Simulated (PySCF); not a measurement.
TcMe(NH3)O3, CH6NO3Tc (singlet state).
Bonds: Tc1–C2, Tc1–N6, Tc1–O10, Tc1–O11, Tc1–O12. Hydrogens: H3, H4, H5 on C2; H7, H8, H9 on N6.

Computed, not measured: PBE0-D3(BJ)/def2-SVP geometry optimisation, gas phase, def2 core potentials past Kr (PySCF 2.14.0).

Give the optimised bond lengths and angles.

| bond | length (pm) |
| --- | --- |
| Tc1–C2 | 207.4 |
| Tc1–N6 | 251.1 |
| Tc1–O10, Tc1–O11, Tc1–O12 | 167.6 |
| C2–H3, C2–H4, C2–H5 | 109.9 |
| N6–H7, N6–H8, N6–H9 | 101.9 |

Bonds in one row agree within 1 pm and their mean is given. A selection of angles:
| angle | degrees |
| --- | --- |
| C2–Tc1–N6 | 179.3 |
| C2–Tc1–O10 | 98.7 |
| C2–Tc1–O11 | 98.4 |
| N6–Tc1–O10 | 82.0 |
| O10–Tc1–O11 | 118.0 |
| Tc1–C2–H3 | 108.5 |
| Tc1–C2–H4 | 109.0 |
| H3–C2–H4 | 110.1 |
| Tc1–N6–H7 | 110.4 |
| Tc1–N6–H8 | 111.3 |
| H7–N6–H8 | 107.7 |

Tc1 (technetium bonded to C, N and 3 O) is trigonal bipyramidal (τ5 = (β − α)/60° = 1.02 from the two widest angles, 179.3° and 118.0° (0 for a square pyramid, 1 for a trigonal bipyramid)). All 3 O–Tc bonds measure 1.675 to 1.676 Å. N6 (nitrogen bonded to Tc and 3 H) is tetrahedral (angles from 107.7° to 111.8°).

Point group: near C3v, missed by 0.11 Å at most; the miss may be what the optimiser left on a soft mode (C3 holds within 0.08 Å). PBE0-D3(BJ)/def2-SVP frequencies: not computed here.

Time and hardware: the PBE0-D3(BJ)/def2-SVP geometry optimisation behind this (12 atoms in its input) took 92 s of wall time on one thread of Arm Neoverse V1, with a peak memory of 0.55 GiB. The host was shared, so the time is rough.
